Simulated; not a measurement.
Reactions of `F[SiH]1CB1[SiH3]`.

Computed with an electronic-structure code on PBE0-D4/def2-TZVP structures; ΔE is electronic, products minus reactants. CCSD(T)/CBS is the MP2 limit (def2-TZVPP, def2-QZVPP) plus CCSD(T) − MP2 in def2-TZVPP, frozen cores. Functionals use def2-TZVPP. Elements past krypton have def2 core potentials. For Mg, Sn outer-core shells are correlated without core-valence functions, which leaves a few kJ/mol of doubt a bond. One conformer a species, not always the lowest.

| reaction | PBE-D4 (kcal/mol) | CCSD(T)/CBS(def2) (kcal/mol) |
| --- | --- | --- |
| `F[SiH]1CB1[SiH3]` + `[CH3][Mg][OH]` → `[CH3][Mg][O][SiH3]` + `F[SiH]1BC1` | -19.4 | -25.4 |
| `F[SiH]1CB1[SiH3]` + `C[CH2][AlH][OH]` → `C[CH2][AlH][O][SiH3]` + `F[SiH]1BC1` | -16.1 | -21.8 |
| `F[SiH]1CB1[SiH3]` + `C=C(S)Cl` → `C=C(Cl)S[SiH3]` + `F[SiH]1BC1` | -6.7 | -8.8 |
| `F[SiH]1CB1[SiH3]` + `[SH][SnH3]` → `[SiH3][S][SnH3]` + `F[SiH]1BC1` | -8.4 | -11.2 |
| `F[SiH]1CB1[SiH3]` + `[OH][Al]([F])[SH]` → `[F][Al]([SH])[O][SiH3]` + `F[SiH]1BC1` | -15.7 | -21.7 |
| `F[SiH]1CB1[SiH3]` + `OB(Cl)CF` → `FCB(Cl)O[SiH3]` + `F[SiH]1BC1` | -13.4 | -19.4 |

Largest T1 diagnostic: 0.014, for `F[SiH]1CB1[SiH3]`.

Wall-clock times of runs on species here (6 to 14 atoms): PBE-D4/def2-TZVPP single point (14 runs), 0.65 to 4 s each; PBE0-D4/def2-TZVP vibrational analysis (11 runs), 21 s to 3.3 min each. They ran on 2 to 4 threads of various AMD EPYC and Arm Neoverse processors (where recorded). Some hosts were shared with other jobs. The program was a development build.
